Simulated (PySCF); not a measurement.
C5H13O3Si, charge -1, singlet, geometry from GFN2-xTB (a state made from the parent by changing its charge) (in this run its highest filled SCF level lies above zero, so its values depend strongly on the basis, on diffuse functions most of all); B3LYP/STO-3G (PySCF).

Input for PySCF:
```python
from pyscf import gto, scf, dft

mol = gto.M(
    atom='''
C     2.922378    0.773990    1.615699
C     1.750219    0.948380    0.650237
O     1.037124   -0.225702    0.536988
Si    0.107846   -0.478231   -0.865261
C    -0.211749   -2.354034   -0.653818
O     0.681879    0.054225   -2.185097
O    -1.371818    0.264046   -0.504861
C    -1.990808    0.140190    0.721992
C    -2.954579    1.306137    0.948415
H     3.481125    1.704382    1.709507
H     2.556654    0.476496    2.597046
H     3.583421   -0.005575    1.244813
H     2.122426    1.258243   -0.335766
H     1.093642    1.759286    1.017327
H     0.611686   -2.936355   -1.056320
H    -0.357977   -2.654681    0.380667
H    -1.104481   -2.626799   -1.212176
H    -2.557522   -0.808279    0.771435
H    -1.248774    0.120615    1.535587
H    -3.699397    1.326408    0.155778
H    -3.455962    1.208668    1.911470
H    -2.404923    2.244298    0.922895
''',
    basis='sto-3g',
    charge=-1,
    spin=0,
    verbose=4,
)

mf = dft.RKS(mol)
mf.xc = 'b3lyp'
mf.grids.atom_grid = (99, 590)
mf.grids.prune = None
mf.kernel()
```

It wrote (shortened):

```
PySCF version 2.14.0

[INPUT] verbose = 4
[INPUT] num. atoms = 22
[INPUT] num. electrons = 82
[INPUT] charge = -1
[INPUT] spin (= nelec alpha-beta = 2S) = 0
[INPUT] symmetry False subgroup None
[INPUT] Mole.unit = angstrom
[INPUT] Symbol           X                Y                Z      unit          X                Y                Z       unit  Magmom
[...]
nuclear repulsion = 590.883635350346
number of shells = 42
number of NR pGTOs = 186
number of NR cGTOs = 62
basis = sto-3g
ecp = {}

******** <class 'pyscf.dft.rks.RKS'> ********
method = RKS
initial guess = minao
damping factor = 0
level_shift factor = 0
DIIS = <class 'pyscf.scf.diis.CDIIS'>
diis_start_cycle = 1
diis_space = 8
diis_damp = 0
SCF conv_tol = 1e-09
SCF conv_tol_grad = None
SCF max_cycles = 50
direct_scf = True
direct_scf_tol = 1e-13
XC library pyscf.dft.libxc version 7.1.2
    S. Lehtola, C. Steigemann, M. J. T. Oliveira, and M. A. L. Marques,  SoftwareX 7, 1–5 (2018)
XC functionals = b3lyp
    P. J. Stephens, F. J. Devlin, C. F. Chabalowski, and M. J. Frisch,  J. Phys. Chem. 98, 11623 (1994)
radial grids:
    Treutler-Ahlrichs [JCP 102, 346 (1995); DOI:10.1063/1.469408] (M4) radial grids

becke partition: Becke, JCP 88, 2547 (1988); DOI:10.1063/1.454033
pruning grids: None
grids dens level: 3
symmetrized grids: False
atomic radii adjust function: <function treutler_atomic_radii_adjust>
User specified grid scheme (99, 590)
small_rho_cutoff = 0
Set gradient conv threshold to 3.16228e-05
Initial guess from minao.
tot grids = 1285024
init E= -705.495091177686
[...]
cycle= 1 E= -704.166244735988  delta_E= 1.33  |g|= 0.977  |ddm|=  5.7
[...]
cycle= 2 E= -702.683979119526  delta_E= 1.48  |g|= 2.59  |ddm|= 5.17
[...]
cycle= 3 E= -704.492036650483  delta_E= -1.81  |g|= 0.508  |ddm|= 3.97
[...]
cycle= 4 E= -704.56095074093  delta_E= -0.0689  |g|= 0.193  |ddm|= 0.966
[...]
cycle= 5 E= -704.572297080824  delta_E= -0.0113  |g|= 0.0318  |ddm|= 0.273
[...]
cycle= 6 E= -704.572630927303  delta_E= -0.000334  |g|= 0.00532  |ddm|= 0.0504
[...]
cycle= 7 E= -704.572640463072  delta_E= -9.54e-06  |g|= 0.00134  |ddm|= 0.0103
[...]
cycle= 8 E= -704.572641042233  delta_E= -5.79e-07  |g|= 0.000305  |ddm|= 0.00242
[...]
cycle= 9 E= -704.572641073032  delta_E= -3.08e-08  |g|= 8.05e-05  |ddm|= 0.00049
[...]
cycle= 10 E= -704.572641075007  delta_E= -1.97e-09  |g|= 2.56e-05  |ddm|= 0.000155
[...]
cycle= 11 E= -704.572641075214  delta_E= -2.07e-10  |g|= 4.34e-06  |ddm|= 4.2e-05
[...]
Extra cycle  E= -704.572641075201  delta_E= 1.23e-11  |g|= 7.55e-06  |ddm|= 1.84e-05
converged SCF energy = -704.572641075201
```
